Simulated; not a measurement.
`[OH][Al]([F])[CH2]Cl` + `FB(Cl)[SeH]` → `[OH][Al]([F])[SeH]` + `FB(Cl)CCl`  (redistribution)

Program: an electronic-structure code. Geometries: PBE0-D4/def2-TZVP. ΔE: electronic, gas phase. CBS: MP2 limit from def2 TZ/QZ plus the TZ coupled-cluster correction, frozen cores. Functionals use def2-TZVPP. B3LYP here is the variant with VWN-RPA as its local correlation; programs differ in this. HSE06 is defined as in plane-wave codes. For Se outer-core shells are correlated without core-valence functions, which leaves a few kJ/mol of doubt a bond. Scalar relativity is left out up to krypton. One conformer a species, not always the lowest. Close contacts that the SMILES don't draw, and that count in the energies: Cl···Al 2.59 Å in `[OH][Al]([F])[CH2]Cl`.

`[OH][Al]([F])[CH2]Cl`:

Z-matrix (Å, degrees):
```
Al
F 1 1.648
C 1 1.931 2 119.5
O 1 1.684 2 121.1 3 178.3
Cl 1 2.595 2 108.5 3 -48.3
H 3 1.087 1 120.0 2 165.7
H 3 1.087 1 120.7 2 20.1
H 4 0.955 1 124.2 2 9.4
```

`FB(Cl)[SeH]`:

```xyz
5

F    -0.407   -0.708   -1.679
B    -0.010   -0.089   -0.586
Cl    1.120    1.236   -0.738
Se   -0.721   -0.712    1.104
H     0.017    0.273    1.899
```

`[OH][Al]([F])[SeH]`:

Z-matrix (Å, degrees):
```
Al
F 1 1.641
Se 1 2.301 2 118.9
O 1 1.680 2 117.9 3 -180.0
H 3 1.469 1 90.3 2 0.1
H 4 0.955 1 125.2 2 -179.9
```

`FB(Cl)CCl`:

Cartesian coordinates in Å:
```
F 1.420 -0.410 1.232
B 0.826 0.161 0.207
Cl 1.641 1.492 -0.579
C -0.585 -0.337 -0.262
Cl -1.724 0.601 0.759
H -0.759 -1.393 -0.055
H -0.819 -0.114 -1.301
```

```csv
level,ΔE (kcal/mol),difference from CCSD(T)/CBS
LDA (SPW92),-12.1,2.0
PBE-D4,-12.2,1.9
revPBE-D4,-12.2,1.9
BLYP-D4,-12.4,1.7
r2SCAN-D4,-12.8,1.3
B97M-V,-12.9,1.2
PBE0-D4,-13.7,0.4
r2SCANh-D4,-13.3,0.8
r2SCAN0-D4,-14.0,0.1
HSE06-D4,-13.7,0.4
BHLYP-D4,-15.3,-1.2
ωB97X-V,-13.9,0.2
ωB97M-V,-13.6,0.5
B2PLYP,-13.8,0.3
PBE-QIDH,-14.3,-0.2
PBE,-12.3,1.8
revPBE,-12.4,1.7
BLYP,-12.7,1.4
r2SCAN,-12.8,1.3
PBE0,-13.8,0.3
B3LYP,-13.8,0.3
r2SCANh,-13.3,0.8
r2SCAN0,-14.0,0.1
HSE06,-13.7,0.4
CAM-B3LYP,-14.4,-0.3
LC-ωPBE,-14.3,-0.2
RPA@PBE/def2-TZVPP,-12.7,1.4
HF/def2-SVP,-17.2,-3.1
MP2/def2-SVP,-14.1,0.0
CCSD/def2-SVP,-14.6,-0.5
CCSD(T)/def2-SVP,-13.9,0.2
HF/def2-TZVPP,-18.1,-4.0
MP2/def2-TZVPP,-13.6,0.5
CCSD/def2-TZVPP,-14.6,-0.5
CCSD(T)/def2-TZVPP,-13.7,0.4
HF/def2-QZVPP,-18.2,-4.1
MP2/def2-QZVPP,-13.8,0.3
SCS-MP2/def2-QZVPP,-14.3,-0.2
HF/CBS(def2),-18.2,-4.1
MP2/CBS(def2),-14.0,0.1
CCSD(T)/CBS,-14.1,0
```

(1) What do rigid-rotor, harmonic-oscillator terms from PBE0-D4/def2-TZVP frequencies (298.15 K, 1 bar) make of the CCSD(T)/CBS value? (Best estimate.)

Largest T1 diagnostic among the species: 0.012.

Results:

(1) The program gave: ΔZPE = +0.6 kcal/mol, ΔH = -13.5 kcal/mol, ΔS = 4 J/(mol·K), ΔG = -13.8 kcal/mol. Modes under 50 cm⁻¹ make the entropy rough.

From r2SCAN to r2SCAN0 (25 % exact exchange), in def2-TZVPP and without D4, ΔE moves by −1.2 kcal/mol. In def2-TZVPP, CCSD(T) changes the Hartree–Fock value by +4.4 kcal/mol (the triples alone add +0.8 kcal/mol) and MP2 changes it by +4.5 kcal/mol. Leaving LDA and LC-ωPBE aside and taking each functional with its dispersion term where it has one, the values spread over 3.1 kcal/mol, from BHLYP-D4 to PBE-D4.

CCSD(T)/CBS has its own doubt, a few kJ/mol and more with outer-core shells, so smaller differences from it don't rank the levels.

Wall times of runs on species here (5 to 8 atoms): BLYP-D4/def2-TZVPP single point (4 runs), 1.4 to 3.5 s each; PBE-D4/def2-TZVPP single point (4 runs), 1.7 to 4.5 s each; r2SCAN-D4/def2-TZVPP single point (4 runs), 3.2 to 9 s each; wB97X-V/def2-TZVPP single point (4 runs), 5.5 to 16 s each; MP2/def2-QZVPP single point (3 runs), 22 to 29 s each; PBE0-D4/def2-TZVP vibrational analysis (4 runs), 62 s to 2.8 min each. They ran on 2 threads of various AMD EPYC and Arm Neoverse processors. The hosts were shared with other jobs. The program was a development build.
